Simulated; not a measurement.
Born–Oppenheimer molecular dynamics of CH8ClNSi (12 atoms, charge 0, multiplicity 1). It starts from a rough guess of a transition structure, not a stationary point.

Method: UKS r2SCAN/STO-3G.

- ensemble: NVE (velocity Verlet)
- time step: 0.5 fs
- steps asked: 150
- starting velocities drawn for: 1000 K
- seed: 599324

First frame:

```xyz
12
Properties=species:S:1:pos:R:3
Si 0.311 -0.638 -0.860
N 1.074 1.044 0.193
H 1.678 -1.149 -0.789
H -0.393 -1.873 -1.295
Cl -0.184 0.572 -2.411
H -0.065 0.630 0.754
C -1.091 -0.325 0.771
H 1.891 0.958 0.780
H 1.058 1.964 -0.225
H -1.667 0.586 0.970
H -0.752 -0.766 1.707
H -1.861 -1.003 0.406
```

**Question.** What does the run give?

**Answer.** All steps were run.

```json
{
  "steps done": "150",
  "time covered": "75 fs",
  "mean temperature over the second half": "1976 K",
  "spread of the potential energy over the second half": "25.2 meV per atom",
  "mean potential energy of the second half above the start": "-105.4 meV per atom"
}
```

The conserved energy stayed within 1.9 meV per atom of its start (net change -0.17 meV per atom), so there is no drift, though single steps change it by up to 21 meV in the whole system, a sign of fast motions only just resolved. The kinetic energy rose, since the run started high on the potential surface and went downhill. It ends in pieces (CH5ClSi + H3N), so much of that is their flight and rotation, not heat. A run of 0.075 ps of so small a system gives no equilibrium averages. The orbitals were unrestricted but ended closed-shell. Limits of this set-up: minimal basis.

**Question.** What happens to the structure?

**Answer.** The planned step would form Si1–C7, N2–H6 and break Si1–N2, H6–C7. These pairs go: Si1–C7 2.17 → 1.88 Å, N2–H6 1.34 → 1.17 Å, Si1–N2 2.13 → 4.42 Å, H6–C7 1.40 → 5.17 Å. In the last frame they stand as after the step (other bonds may differ from the relaxed reactants and products). It ends as CH5ClSi + H3N. Pairs count as bonded within 1.25 times the sum of covalent radii (0.12 Å more for H–H). This is one draw of velocities; another would differ in detail.

**Question.** How do temperature and energy run in time?

**Answer.** 
| time (fs) | T (K) | potential energy less start (eV) | conserved less start (meV/atom) |
| --- | --- | --- | --- |
| 0 | 1000 | 0.000 | 0.00 |
| 2.5 | 1129 | -0.169 | -0.23 |
| 5 | 746 | 0.343 | 1.18 |
| 7.5 | 1953 | -1.246 | -1.17 |
| 10 | 1763 | -0.987 | -0.03 |
| 12.5 | 2173 | -1.523 | -0.54 |
| 15 | 1858 | -1.100 | 0.73 |
| 17.5 | 2367 | -1.773 | -0.51 |
| 20 | 1928 | -1.202 | -0.25 |
| 22.5 | 1388 | -0.504 | -0.20 |
| 25 | 1653 | -0.845 | -0.02 |
| 27.5 | 2076 | -1.389 | 0.07 |
| 30 | 1915 | -1.184 | -0.11 |
| 32.5 | 1832 | -1.076 | -0.08 |
| 35 | 2270 | -1.656 | -1.19 |
| 37.5 | 2202 | -1.558 | -0.41 |
| 40 | 2072 | -1.387 | -0.04 |
| 42.5 | 1945 | -1.223 | -0.06 |
| 45 | 1722 | -0.937 | -0.28 |
| 47.5 | 1806 | -1.048 | -0.44 |
| 50 | 1988 | -1.280 | -0.21 |
| 52.5 | 1924 | -1.192 | 0.17 |
| 55 | 2112 | -1.450 | -1.04 |
| 57.5 | 2174 | -1.530 | -1.07 |
| 60 | 2046 | -1.348 | 0.36 |
| 62.5 | 2149 | -1.491 | -0.55 |
| 65 | 1485 | -0.624 | 0.30 |
| 67.5 | 2003 | -1.308 | -0.97 |
| 70 | 2012 | -1.309 | -0.06 |
| 72.5 | 2075 | -1.391 | -0.13 |
| 75 | 1989 | -1.281 | -0.17 |

Time of the run: 11 min on 1 thread of Intel(R) Xeon(R) CPU @ 2.60GHz (Ice Lake), with other jobs on the host, peak memory 0.18 GiB.
